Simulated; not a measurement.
The numbers below are computed, except where a source is named.
Ds I, configuration [Rn] 5f14 6d9 7d1 (a chosen configuration; the ground configuration is not known).

Code: a radial shooting solver on a logarithmic mesh with Libxc functionals. Model: Dirac Kohn-Sham, HCTH/407, spin-unpolarised, spherical densities, finite nucleus; open shells are shared between the two j in proportion to 2j + 1; Fermi nuclear charge, rms radius 6.05 fm (estimated from 0.836 A^(1/3) + 0.57 fm).

Energy parts (hartree):
total: -45081.2427
kinetic: 63029.2731
electron-nucleus: -123605.7492
Hartree: 16192.8983
exchange-correlation: -697.6649

Orbitals (lengths in bohr, moments of r in powers of bohr; <r^-3> diverges for s and p1/2):
[
 {"orbital": "1s1/2", "occ.": "2", "eigenvalue (hartree)": "-6693.905", "<r^-3>": "-"},
 {"orbital": "2s1/2", "occ.": "2", "eigenvalue (hartree)": "-1348.542", "<r^-3>": "-"},
 {"orbital": "2p1/2", "occ.": "2", "eigenvalue (hartree)": "-1313.636", "<r^-3>": "-"},
 {"orbital": "2p3/2", "occ.": "4", "eigenvalue (hartree)": "-954.1983", "<r^-3>": "69090"},
 {"orbital": "3s1/2", "occ.": "2", "eigenvalue (hartree)": "-359.4771", "<r^-3>": "-"},
 {"orbital": "3p1/2", "occ.": "2", "eigenvalue (hartree)": "-342.2933", "<r^-3>": "-"},
 {"orbital": "3p3/2", "occ.": "4", "eigenvalue (hartree)": "-255.7425", "<r^-3>": "18620"},
 {"orbital": "3d3/2", "occ.": "4", "eigenvalue (hartree)": "-228.5529", "<r^-3>": "3373"},
 {"orbital": "3d5/2", "occ.": "6", "eigenvalue (hartree)": "-213.3913", "<r^-3>": "2280"},
 {"orbital": "4s1/2", "occ.": "2", "eigenvalue (hartree)": "-101.5244", "<r^-3>": "-"},
 {"orbital": "4p1/2", "occ.": "2", "eigenvalue (hartree)": "-93.13375", "<r^-3>": "-"},
 {"orbital": "4p3/2", "occ.": "4", "eigenvalue (hartree)": "-68.63848", "<r^-3>": "5412"},
 {"orbital": "4d3/2", "occ.": "4", "eigenvalue (hartree)": "-55.48835", "<r^-3>": "956.6"},
 {"orbital": "4d5/2", "occ.": "6", "eigenvalue (hartree)": "-51.44671", "<r^-3>": "623.6"},
 {"orbital": "4f5/2", "occ.": "6", "eigenvalue (hartree)": "-34.14344", "<r^-3>": "168.8"},
 {"orbital": "4f7/2", "occ.": "8", "eigenvalue (hartree)": "-32.96202", "<r^-3>": "153.4"},
 {"orbital": "5s1/2", "occ.": "2", "eigenvalue (hartree)": "-25.79171", "<r^-3>": "-"},
 {"orbital": "5p1/2", "occ.": "2", "eigenvalue (hartree)": "-22.07367", "<r^-3>": "-"},
 {"orbital": "5p3/2", "occ.": "4", "eigenvalue (hartree)": "-15.16058", "<r^-3>": "1518"},
 {"orbital": "5d3/2", "occ.": "4", "eigenvalue (hartree)": "-9.72134", "<r^-3>": "240.5"},
 {"orbital": "5d5/2", "occ.": "6", "eigenvalue (hartree)": "-8.73008", "<r^-3>": "153.3"},
 {"orbital": "5f5/2", "occ.": "6", "eigenvalue (hartree)": "-2.37610", "<r^-3>": "29.50"},
 {"orbital": "5f7/2", "occ.": "8", "eigenvalue (hartree)": "-2.17717", "<r^-3>": "26.25"},
 {"orbital": "6s1/2", "occ.": "2", "eigenvalue (hartree)": "-4.53119", "<r^-3>": "-"},
 {"orbital": "6p1/2", "occ.": "2", "eigenvalue (hartree)": "-3.23527", "<r^-3>": "-"},
 {"orbital": "6p3/2", "occ.": "4", "eigenvalue (hartree)": "-1.88333", "<r^-3>": "273.8"},
 {"orbital": "6d3/2", "occ.": "3.6", "eigenvalue (hartree)": "-0.46953", "<r^-3>": "24.43"},
 {"orbital": "6d5/2", "occ.": "5.4", "eigenvalue (hartree)": "-0.37444", "<r^-3>": "14.07"},
 {"orbital": "7d3/2", "occ.": "0.4", "eigenvalue (hartree)": "-0.02823", "<r^-3>": "0.4052"},
 {"orbital": "7d5/2", "occ.": "0.6", "eigenvalue (hartree)": "-0.02652", "<r^-3>": "0.2771"}
]

The highest occupied level is 7d5/2 at -0.722 eV. The density falls to 0.001 e/bohr^3 at r = 4.18 bohr. The electron density at the nucleus is 2.914e+07 e/bohr^3. Summed over all electrons, <r^2> = 190.4 bohr^2, which gives a Langevin (diamagnetic) susceptibility term of -151 x 10^-6 cm^3/mol.

Empty levels of this run are not shown, since the potential may be unsettled where no density lies.

Run time: the calculation behind this took 0.46 s on one thread (processor not recorded).
